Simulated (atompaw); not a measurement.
# PBE PAW (atompaw) dataset for sulfur (S), scalar-relativistic all-electron reference.

Input for atompaw 4.2.0.5:

```
S 16
GGA-PBE scalarrelativistic loggrid 1500 logderivrange -3 5 201
3 3 0 0 0 0
3 1 4
0 0 0
c
c
v
c
v
2
1.75 1.60 1.30 1.45
y
3.9
n
y
3.05
n
y
0.05
n
custom polynom2 7 10 vanderbiltortho sinc
3 -0.5 troulliermartins
1.75
1.75
1.55
1.75
1.75
PWSCFOUT
UPFDX 0.0125d0 UPFXMIN -7.d0 UPFZMESH 16.d0
END
```

Command:

```bash
atompaw < S.input > S.log
```

The program printed (summary file):

```
[... start of the log left out ...]
 Total energy
   Total                    :     -798.09183645725682
   Valence                  :      -65.99045122913216

 PAW parameters:
       lmax =            2
         rc =    1.7514002470424785
        irc =         1022
   rc_shape =    1.6039202389510223
    rc_vloc =    1.3028105960524052
    rc_core =    1.4571557138962390
   Vloc: Norm-conserving Troullier-Martins with l= 3;e=  -5.0000E-01
   Projector type: improved polynomial pseudization + Vanderbilt ortho.
   Sinc^2 compensation charge shape zeroed at   1.6039E+00

 Number of basis functions     5
 No.   n  nodes  l      Energy         Cp coeff         Occ
  1    3    2    0   -0.1268327E+01  0.2222602E+02  0.2000000E+01
  2  999    3    0    0.3900000E+01  0.1150020E+01  0.0000000E+00
  3    3    1    1   -0.5151333E+00  0.4833805E+02  0.4000000E+01
  4  999    2    1    0.3050000E+01  0.3304477E-01  0.0000000E+00
  5  999    0    2    0.5000000E-01 -0.1219384E+02  0.0000000E+00

 Eigenvalues of overlap operator (in the basis of projectors):
    1       -2.52615791E-02
    2        3.97229092E-03
    3        4.71639070E+01
    4        5.42007606E+01
    5        4.86945202E+02

The overlap operator has at least one negative eigenvalue!
It might be not positive definite...
Program is stopping.
This probably means that your projectors are too similar
or that your PAW basis is incomplete.
Advice: try to change your input parameters (f.i. : reference energies).
```

The run stopped because the overlap operator built from these waves and projectors is not positive definite.

The run took about 0.8 s on one core of a shared server CPU.
